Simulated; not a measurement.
`CB(C)O` and `CB(C)CO` differ in one atom or group.

PBE0-D4/def2-TZVP geometries, multiplicity 1. Each molecule was computed in one conformer, which needn't be the lowest.

| property | `CB(C)O` |
| --- | --- |
| HOMO–LUMO gap (ωB97M-V/def2-TZVPP) / eV | 12.69 |
| HOMO energy (ωB97M-V/def2-TZVPP) / eV | -10.74 |
| HOMO–LUMO gap (B3LYP/def2-TZVPP) / eV | 8.55 |
| HOMO energy (PBE/def2-TZVPP) / eV | -6.96 |
| size of the dipole moment (ωB97M-V/def2-TZVPP) / D | 1.41 |
| HOMO energy (B3LYP/def2-TZVPP) / eV | -8.21 |

(1) Give the same properties after the change, and the shifts. (An estimate is asked.)

Answers

(1) The program gave:
| property | `CB(C)CO` | shift |
| --- | --- | --- |
| HOMO–LUMO gap (ωB97M-V/def2-TZVPP) / eV | 11.56 | -1.13 |
| HOMO energy (ωB97M-V/def2-TZVPP) / eV | -9.95 | 0.79 |
| HOMO–LUMO gap (B3LYP/def2-TZVPP) / eV | 6.67 | -1.88 |
| HOMO energy (PBE/def2-TZVPP) / eV | -5.91 | 1.05 |
| size of the dipole moment (ωB97M-V/def2-TZVPP) / D | 1.90 | 0.49 |
| HOMO energy (B3LYP/def2-TZVPP) / eV | -7.30 | 0.91 |

With PBE0 the HOMO rises by 0.88 eV and the LUMO falls by 1.08 eV, so the gap narrows by about 1.96 eV. PBE moves the HOMO by 1.05 eV and ωB97M-V by 0.79 eV. Dipoles are sizes alone; their direction can turn.

B3LYP here is the variant with VWN-RPA as its local correlation; programs differ in this.

Positive LUMOs are unbound, so they and the gaps depend on the basis.

Wall times of runs on species here (11 to 14 atoms): PBE0-D4/def2-TZVPP single point (2 runs), 3.4 to 4.8 s each on 2 to 4 threads; B97M-V/def2-TZVPP single point, 10 s on 2 threads; PBE0-D4/def2-TZVP relaxation (2 runs), 38 s to 1.7 min each on 2 to 4 threads; PBE0-D4/def2-TZVP vibrational analysis, 3.3 min on 2 threads. The processor was Arm Neoverse N1 (where recorded). Some hosts were shared, and the program was a development build.
